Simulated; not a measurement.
Values are calculated unless marked as measured or tabulated.
The mean radii <r> (bohr) of the occupied orbitals of an atom or ion are listed with their occupations. Code: a radial shooting solver on a logarithmic mesh with Libxc functionals. Model: scalar-relativistic Kohn-Sham, BP86, spin-unpolarised, spherical densities, finite nucleus; Fermi nuclear charge, rms radius of each element as measured or else 0.836 A^(1/3) + 0.57 fm.

| orbital | occ. | <r> |
|---|---|---|
| 1s | 2 | 0.01529 |
| 2s | 2 | 0.06431 |
| 2p | 6 | 0.05882 |
| 3s | 2 | 0.1659 |
| 3p | 6 | 0.1685 |
| 3d | 10 | 0.1528 |
| 4s | 2 | 0.3633 |
| 4p | 6 | 0.3884 |
| 4d | 10 | 0.4064 |
| 4f | 14 | 0.4177 |
| 5s | 2 | 0.7886 |
| 5p | 6 | 0.8947 |
| 5d | 10 | 1.121 |
| 6s | 2 | 1.921 |
| 6p | 4 | 2.471 |

Name the element and its charge.

Answer. Z = 85, astatine, charge +1: At+ in [Hg] 6p4. The 1s radius gives Z: for a bare nucleus <r> = (2 gamma + 1)/(2Z) with gamma = sqrt(1 - (Z/c)^2), 0.01511 bohr for Z = 85, and screening makes it slightly larger (0.01529 here). The occupations add up to 84, and the charge is Z minus that.

Time and hardware: the calculation behind this needed 0.22 s of wall time on one thread (processor not recorded).
